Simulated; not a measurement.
Cost and result up the ladder for CrCl tetrapyrazinoporphyrazine (C₂₄H₈ClCrN₁₆) (50 atoms). The state is a quartet with charge 0. Geometry: r2SCAN-D4/def2-SVP.

Cartesian coordinates in Å:
```
C -5.174 -0.632 3.771
C -5.869 -0.159 2.631
N -5.264 0.161 1.487
C -3.943 -0.014 1.522
C -3.252 -0.484 2.656
N -3.852 -0.799 3.804
C -1.837 -0.535 2.299
N -0.889 -0.932 3.121
C 0.389 -0.967 2.804
N 0.973 -0.617 1.603
C 2.338 -0.805 1.683
N 3.240 -0.588 0.747
C 2.953 -0.136 -0.456
N 1.711 0.185 -0.966
C 1.847 0.616 -2.271
N 0.897 1.005 -3.096
C -0.380 1.045 -2.777
N -0.963 0.701 -1.574
C -2.329 0.883 -1.656
N -3.231 0.662 -0.722
C -2.944 0.218 0.484
N -1.701 -0.099 0.996
C -2.648 1.387 -2.988
N -3.828 1.713 -3.516
C -3.743 2.138 -4.776
C -2.519 2.240 -5.481
N -1.340 1.919 -4.947
C -1.430 1.488 -3.689
C 3.264 0.585 -2.622
N 3.866 0.919 -3.763
C 5.189 0.758 -3.728
C 5.884 0.286 -2.587
N 5.278 -0.041 -1.446
C 3.955 0.115 -1.488
C 2.659 -1.295 3.020
N 3.841 -1.605 3.553
C 3.756 -2.029 4.814
C 2.531 -2.131 5.518
N 1.352 -1.813 4.984
C 1.441 -1.396 3.721
H -5.732 -0.877 4.684
H -6.959 -0.042 2.669
H -4.680 2.420 -5.273
H -2.517 2.599 -6.517
H 5.748 1.012 -4.637
H 6.975 0.177 -2.623
H 4.693 -2.305 5.312
H 2.529 -2.485 6.556
Cr -0.022 -0.192 -0.066
Cl -0.259 -2.252 -0.776
```

The program on 2 threads of AMD EPYC 7R13 on a shared host and a share (18 GiB) of an NVIDIA H100 80GB HBM3. Times are rough, and most runs start from the orbitals of an earlier one. PBE0-D4/def2-SVP serves as the yardstick here, not as an exact answer. Differences are given only for rows in sets of like size (and for xTB, whose basis is part of the method), since another set adds its own error. Binding counts from free atoms at the same level (C triplet, N quartet, H doublet, Cr septet, Cl doublet; other spins of the atoms weren't run), without zero-point energy or a counterpoise term.

The 6-31G sets use Cartesian d functions. B3LYP takes the VWN-RPA correlation. Single mean-field runs in 6-31G, def2-SVP, def2-mTZVP are fitted with def2-universal-jkfit.

Run but left out: HF/STO-3G, HF/6-31G, HF/def2-SVP (⟨S²⟩ 7.64 to 9.69, where a pure state has 3.75).

```
                           level  functions  wall time  binding energy per atom (eV)  difference from PBE0-D4/def2-SVP (eV)
                  B3LYP-D4/6-31G        418       10 s                          5.27                                      –
                 PBE-D4/def2-SVP        649       11 s                          6.00                                   0.26
               B3LYP-D4/def2-SVP        649       13 s                          5.64                                  -0.10
r2SCAN-D4/def2-SVP (with forces)        649       16 s                          5.63                                  -0.10
            r2SCAN-D4/def2-mTZVP        839       16 s                          5.47                                      –
  PBE0-D4/def2-SVP (with forces)        649       16 s                          5.73                                   0.00
             r2SCANh-D4/def2-SVP        649       17 s                          5.56                                  -0.18
```
